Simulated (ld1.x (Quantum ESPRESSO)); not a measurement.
## Pseudopotential generation for Pm: ultrasoft, PBE, fully relativistic.

ld1.x (Quantum ESPRESSO) 7.5 was run on this input:

```
&input
   title='Pm', zed=61., rel=2, dft='PBE', iswitch=3,
   config='[Xe] 4f5 5d0 6s2 6p0', rel_dist='average',
   nld=7, rlderiv=4.25, eminld=-4.0, emaxld=5.0, deld=0.02
 /
 &inputp
   pseudotype=3, tm=.true., lloc=-1, rcloc=2.90,
   nlcc=.false.,
   which_augfun='PSQ', rmatch_augfun=0.85,
   file_pseudopw='Pm.UPF', file_wfcaegen='ae.wfc', file_wfcncgen='nc.wfc', file_beta='beta', file_chi='chi', file_wfcusgen='us.wfc'
 /
8
6S  1  0   2.00   0.00  3.05  3.90  0.0
6S  1  0   0.00   0.80  3.05  3.90  0.0
5P  2  1   6.00   0.00  2.25  2.60  0.0
6P  3  1   0.00   0.00  2.25  2.60  0.0
5D  3  2   0.00   0.00  2.50  3.20  0.0
5D  3  2   0.00   0.25  2.50  3.20  0.0
4F  4  3   5.00   0.00  0.80  0.90  0.0
4F  4  3   0.00   0.15  0.80  0.90  0.0
 &test
   configts(1)='4f5 5p6 5d0 6s2 6p0'
 /
```

Command:

```bash
ld1.x < Pm.in > Pm.out
```

Resulting log (shortened: banner, matrices, multipoles, cross overlaps and the repeated all-electron block are left out):

```
[... start of the log left out ...]
     Computing logarithmic derivative in   4.24353

       Warning: n=2, l=1 expected 0 nodes, found 1
       Setting wfc to zero for this iteration
       (This warning will only be printed once per wavefunction)

       Zero norm: self consistency problem; state:  3 (l=  1, j=0.5)
       Zero norm: self consistency problem; state:  4 (l=  1, j=1.5)
       Zero norm: self consistency problem; state:  7 (l=  0, j=0.5)

       Warning: n=4, l=3 expected 0 nodes, found 1
       Setting wfc to zero for this iteration
       (This warning will only be printed once per wavefunction)

       Zero norm: self consistency problem; state:  1 (l=  3, j=2.5)
       Zero norm: self consistency problem; state:  2 (l=  3, j=3.5)
       Zero norm: self consistency problem; state:  3 (l=  1, j=0.5)
       Zero norm: self consistency problem; state:  4 (l=  1, j=1.5)
       Zero norm: self consistency problem; state:  7 (l=  0, j=0.5)
       Zero norm: self consistency problem; state:  1 (l=  3, j=2.5)
       Zero norm: self consistency problem; state:  2 (l=  3, j=3.5)
       Zero norm: self consistency problem; state:  3 (l=  1, j=0.5)
       Zero norm: self consistency problem; state:  4 (l=  1, j=1.5)
       Zero norm: self consistency problem; state:  7 (l=  0, j=0.5)
       Zero norm: self consistency problem; state:  1 (l=  3, j=2.5)
       Zero norm: self consistency problem; state:  2 (l=  3, j=3.5)
       Zero norm: self consistency problem; state:  3 (l=  1, j=0.5)
       Zero norm: self consistency problem; state:  4 (l=  1, j=1.5)
       Zero norm: self consistency problem; state:  7 (l=  0, j=0.5)

 %%%%%%%%%%%%%%%%%%%%%%%%%%%%%%%%%%%%%%%%%%%%%%%%%%%%%%%%%%%%%%%%%%%%%%%%%%%%%%
     Error in routine run_pseudo (1):
     Errors in PS-KS equation
 %%%%%%%%%%%%%%%%%%%%%%%%%%%%%%%%%%%%%%%%%%%%%%%%%%%%%%%%%%%%%%%%%%%%%%%%%%%%%%

     stopping ...
```

The run stopped because the pseudo-atom solver did not find the valence states with the expected number of nodes, which is the usual sign of a ghost state.

The run took about 1.1 s on one core of a shared server CPU.
